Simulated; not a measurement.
Results of a calculation; reference values are marked as such.
Ru XXXV, configuration 1s1.75 2s2 2p6 3s0.25 (fractional occupations, a model configuration). Level of theory: scalar-relativistic Kohn-Sham, BLYP, spin-polarised, spherical densities, finite nucleus; open shells are filled with parallel spins first (spin-orbit coupling, left out, can overturn this in heavy ions); Fermi nuclear charge, rms radius 4.4809 fm (a radial shooting solver on a logarithmic mesh with Libxc functionals).

Local quantities along the radius. ELF = 1/(1 + alpha^2) is the electron localisation function; alpha = (tau - tau_W)/tau_unif compares the Pauli kinetic energy density with that of the uniform gas (summed over spins). tau is taken from the large components.

```
   r/bohr * ELF (the largest magnitude, 0.999, reaches the edge; | marks zero)
   0.0022 |                                                      *
 0.002731 |                                                      *
 0.003389 |                                                      *
 0.004207 |                                                      *
 0.005263 |                                                      *
 0.006531 |                                                      *
 0.008106 |                                                      *
  0.01006 |                                                      *
  0.01259 |                                                      *
  0.01562 |                                                     *
  0.01939 |                                                    *
  0.02406 |                                                 *
   0.0301 |                                       *
  0.03736 |                        *
  0.04637 |               *
  0.05755 |                *
    0.072 |                           *
  0.08936 |                                       *
   0.1109 |                                             *
   0.1376 |                                               *
   0.1708 |                                             *
   0.2137 |                                *
   0.2652 |       *
   0.3292 |  *
   0.4086 |           *
   0.5111 |                                          *
   0.6344 |                                                    *
   0.7873 |                                                      *
   0.9771 |                                                      *
```

On this mesh the ELF has minima near r = 0.052, 0.33 bohr, which separate the shells, and maxima near 0.14 (0.87).

Self-consistent cycle (total energy in hartree, residual of the potential): 1: -3372.699313, 5e+01; 2: -3377.128195, 3e+01; 3: -3380.878378, 4e-01; 4: -3380.893400, 2e-01; 5: -3380.891482, 4e-03; 6: -3380.891522, 2e-04; 7: -3380.891524, 5e-05; 8: -3380.891524, 1e-05; 9: -3380.891524, 9e-06; 10: -3380.891524, 6e-06; 11: -3380.891524, 5e-06; 12: -3380.891524, 6e-07; 13: -3380.891524, 2e-07; 14: -3380.891524, 7e-08; 15: -3380.891524, 1e-08; 16: -3380.891524, 3e-09.

Timing: the run behind this took 0.17 s of wall time on one thread of Arm Neoverse N1. The host was shared with other jobs, which can slow a run.
